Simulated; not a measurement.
Isolated molecules relaxed with PBE0-D4/def2-TZVP; ΔE leaves out vibrations. CCSD(T)/CBS is the MP2 limit (def2-TZVPP, def2-QZVPP) plus CCSD(T) − MP2 in def2-TZVPP, frozen cores. This one scheme is used for every species. Functionals use def2-TZVPP. def2 core potentials past Kr. For Sn outer-core shells are correlated without core-valence functions, which leaves a few kJ/mol of doubt a bond. One conformer a species, not always the lowest.

Consider the ligand exchange at the Sn–C bond: `O=[CH][SnH3]` + `C#CN` → `C#C[NH][SnH3]` + `C=O`.

| level | ΔE (kJ/mol) |
| --- | --- |
| LDA (SPW92) | -16.0 |
| ωB97M-V | -30.9 |

Question: What does CCSD(T)/CBS give? (Estimate.)

Answer: Computed: -37.0 kJ/mol. The listed levels differ from it by 21.0, 6.1 kJ/mol.

Question: What do rigid-rotor, harmonic-oscillator terms from PBE0-D4/def2-TZVP frequencies (298.15 K, 1 bar) make of the CCSD(T)/CBS value? (An estimate is asked.)

Answer: the program gave: ΔZPE = -1.8 kJ/mol, ΔH = -38.4 kJ/mol, ΔS = -10 J/(mol·K), ΔG = -35.5 kJ/mol. Modes under 50 cm⁻¹ make the entropy rough.

Largest T1 diagnostic among the species: 0.016.

The D4 term adds −4.0 kJ/mol with B3LYP and −2.3 kJ/mol with PBE0; it sums over pairs of atoms, weighted by their polarisabilities, and B3LYP, whose exchange is more repulsive, gets the larger term. Leaving LDA and LC-ωPBE aside and taking each functional with its dispersion term where it has one, the values, not all of them listed here, spread over 16.8 kJ/mol, from BHLYP-D4 to PBE-D4. From r2SCAN to r2SCAN0 (25 % exact exchange), in def2-TZVPP and without D4, ΔE moves by −3.6 kJ/mol.

B3LYP here is the variant with VWN-RPA as its local correlation; programs differ in this.

CCSD(T)/CBS has its own doubt, a few kJ/mol and more with outer-core shells, so smaller differences from it don't rank the levels.

Wall-clock times of runs on species here (4 to 9 atoms): PBE-D4/def2-TZVPP single point (4 runs), 0.4 to 3.4 s each; BHLYP-D4/def2-TZVPP single point (4 runs), 0.35 to 3.9 s each; B97M-V/def2-TZVPP single point (4 runs), 1.1 to 12 s each; PBE0-D4/def2-TZVP relaxation (4 runs), 4.1 s to 1.7 min each; CCSD(T)/def2-TZVPP single point (4 runs), 1 s to 2.7 min each; CCSD(T)/def2-QZVPP single point (2 runs), 7 s to 2.9 min each. They ran on 2 threads of Arm Neoverse V1 (where recorded). Some hosts were shared, and the program was a development build.
